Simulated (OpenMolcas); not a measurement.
## OpenMolcas run: Rn5+

Input:

```
&GATEWAY
Coord
1

Rn 0.0 0.0 0.0
Basis=ANO-RCC-VQZP
Group=XYZ
NoMove
AngMom=0.0 0.0 0.0
AMFI
&SEWARD
&RASSCF
FileOrb=start.orb
Symmetry=2
Spin=2
nActEl=1 0 1
Inactive=21 19
Ras2=0 3
Ras3=6 0
CIRoot=3 3 1
SDav=3
CIMx=300
Iter=120 100
PrWF=0.3
OrbListing=Nothing
MaxOrb=0
Thrs=2.0e-7 1.0e-1 5.0e-4
Atom
>>> COPY $Project.JobIph JOB001
&RASSCF
FileOrb=start.orb
Symmetry=1
Spin=2
nActEl=1 0 1
Inactive=21 19
Ras2=0 3
Ras3=6 0
CIRoot=6 6 1
SDav=6
CIMx=300
Iter=120 100
PrWF=0.3
OrbListing=Nothing
MaxOrb=0
Thrs=2.0e-7 1.0e-1 5.0e-4
Atom
>>> COPY $Project.JobIph JOB002
&RASSI
NrOfJobIphs=2 3 6
1 2 3
1 2 3 4 5 6
IphNames
JOB001
JOB002
EJob
SpinOrbit
DIPRint=1.0
SOCoupling=1000.0
Subsets=2
MEES
Property=10
'ANGMOM' 1 'ANGMOM' 2 'ANGMOM' 3 'MLTPL  1' 1 'MLTPL  1' 2 'MLTPL  1' 3
'AMFI' 1 'AMFI' 2 'AMFI' 3 'MLTPL  2' 6
SOProperty=3
'ANGMOM' 1 'ANGMOM' 2 'ANGMOM' 3
```

A driver script runs the steps one by one and writes start.orb anew before each from the orbitals found so far.

Output, cut to the results:

```
--- SEWARD ---
Basis set label: RN.ANO-RCC...9S8P6D4F3G.

      Electronic valence basis set:
      ------------------
      Associated Effective Charge  86.000000 au
      Associated Actual Charge     86.000000 au
      Nuclear Model: Point charge

      Shell  nPrim  nBasis  Cartesian Spherical Contaminant
         s      25       9        X
         p      22       8        X
         d      16       6                 X
         f      12       4                 X
         g       4       3                 X
                  Relativistic Douglas-Kroll-Hess integrals:
                    - DKH order of Hamiltonian: 2
                    - DKH order of Properties : 0
                  Atomic mean-field integrals
--- RASSCF ---
Wave function specifications:
      -----------------------------

      Number of closed shell electrons          80
      Number of electrons in active shells       1
      Max number of holes in RAS1 space          0
      Max nr of electrons in RAS3 space          1
      Number of inactive orbitals               40
      Number of active orbitals                  9
      Number of secondary orbitals              69
      Spin quantum number                      0.5
      State symmetry                             2
Orbital specifications:
      -----------------------

      Symmetry species                           1   2
                                                ag  au
      Frozen orbitals                            0   0
      Inactive orbitals                         21  19
      Active orbitals                            6   3
      RAS1 orbitals                              0   0
      RAS2 orbitals                              0   3
      RAS3 orbitals                              6   0
      Secondary orbitals                        39  30
      Deleted orbitals                           0   0
      Number of basis functions                 66  52
      Number of CSFs                             3
      Number of root(s) required                 3
      Iter CI   SX   CI       RASSCF       Energy    max ROT     max BLB   max BLB  Level Ln srch  Step   QN
          iter iter root      energy       change     param      element    value   shift minimum  type update
 Nr of preliminary CI iterations:   1
 ###############################################################################
 ###############################################################################
 ###                                                                         ###
 ###                                                                         ###
 ###    WARNING: Problems in orbital optimization.                           ###
 ###                                                                         ###
 ###                                                                         ###
 ###############################################################################
 ###############################################################################
  Warning: In symmetry  1, orbital p=  22 has diagonal density matrix element D(p,p) close to zero. D(p,p)=  0.000000E+00
  Warning: In symmetry  1, orbital p=  23 has diagonal density matrix element D(p,p) close to zero. D(p,p)=  0.000000E+00
        ...
  Warning: In symmetry  1, orbital p=  25 has diagonal density matrix element D(p,p) close to zero. D(p,p)=  0.000000E+00
  Warning: In symmetry  1, orbital p=  26 has diagonal density matrix element D(p,p) close to zero. D(p,p)=  0.000000E+00
  Warning: In symmetry  1, orbital p=  27 has diagonal density matrix element D(p,p) close to zero. D(p,p)=  0.000000E+00
        4   1    2    0  -527.84208098    1.82E-11   8.23E-08   21  29 1 -1.78E-07   0.50   0.00    SX    NO
      Convergence after  4 iterations
        5   1    2    0  -527.84208098   -1.46E-11   8.23E-08   21  28 1 -1.12E-07   0.50   0.00    SX    NO
      Natural orbitals and occupation numbers for root  1
      sym 1:   0.000000   0.000000   0.000000   0.000000   0.000000   0.000000
      sym 2:   0.000000   1.000000   0.000000
      Natural orbitals and occupation numbers for root  2
      sym 1:   0.000000   0.000000   0.000000   0.000000   0.000000   0.000000
      sym 2:   1.000000  -0.000000   0.000000
      Natural orbitals and occupation numbers for root  3
      sym 1:   0.000000   0.000000   0.000000   0.000000   0.000000   0.000000
      sym 2:   0.000000   0.000000   1.000000
::    RASSCF root number  1 Total energy: -23527.84208098
...
--- RASSI ---
SPIN-FREE ENERGIES:
  (Shifted by EMIN (a.u.) =     -23527.8420809795)

 SF State       Relative EMIN(au)   Rel lowest level(eV)    D:o, cm**(-1)      L_eff

     1             0.0000000000        0.0000000000              0.0000         1.0
     2             0.0000000049        0.0000001328              0.0011         1.0
     3             0.0000000049        0.0000001328              0.0011         1.0
     4             0.7543847307       20.5278542856         165568.3107         2.0
     5             0.7543847307       20.5278542856         165568.3107         2.0
     6             0.7543847307       20.5278542856         165568.3107         2.0
     7             0.7543847307       20.5278542856         165568.3107         2.0
     8             0.7543847307       20.5278542856         165568.3107         2.0
     9             0.8458101019       23.0156653741         185633.8603         0.0
     Dipole printing threshold changed to   1.00000000E+00

++ Dipole transition strengths (spin-free states):
   -----------------------------------------------
     for osc. strength at least  1.00000000E+00

  ( Max oscillator strength is only   0.55324661079838666      )
--
Eigenvalues of complex Hamiltonian:
   -----------------------------------
  (Shifted by EMIN (a.u.) =     -23527.8420809795)

 SO State       Relative EMIN(au)   Rel lowest level(eV)    D:o, cm**(-1)     J-value

     1            -0.1167260104        0.0000000000              0.0000         0.4
     2            -0.1167260104        0.0000000000              0.0000         0.4
     3             0.0583630081        4.7644149086          38427.5978         1.0
     4             0.0583630081        4.7644149086          38427.5978         1.0
     5             0.0583630121        4.7644150180          38427.5987         1.3
     6             0.0583630121        4.7644150180          38427.5987         1.3
...
```

The J values that RASSI prints are effective ones from its own formula and need not be integers or half-integers; the table below assigns J from the states.

Levels above the lowest, from the spin-orbit matrix, grouped by J:

| Configuration | Term | J | E (cm-1) | g | Term weight % |
| --- | --- | --- | --- | --- | --- |
| 6s2 6p | 2P* | 1/2 | 0.0 | 0.666 | 100 |
| 6s2 6p | 2P* | 3/2 | 38428 | 1.334 | 100 |
| 6s2 6d | 2D | 3/2 | 188462 | 0.800 | 100 |
| 6s2 6d | 2D | 5/2 | 193003 | 1.200 | 100 |
| 6s2 7s | 2S | 1/2 | 211252 | 2.002 | 100 |

ANO sets are built for valence states and can reach diffuse excited orbitals poorly, and with the s shell closed the s pⁿ⁺¹ terms that mix with these levels are absent. Spin-orbit splittings of 6p shells tend to come out small when the coupling is added on scalar orbitals. With one active electron the reference holds no correlation, so core polarisation is missing. Only configurations of the active space appear.

The term weight is that of the spin-free term in the level, not the purity of its configuration. * marks odd parity.

The OpenMolcas run behind this took 13 s of wall time on one thread (processor not recorded).
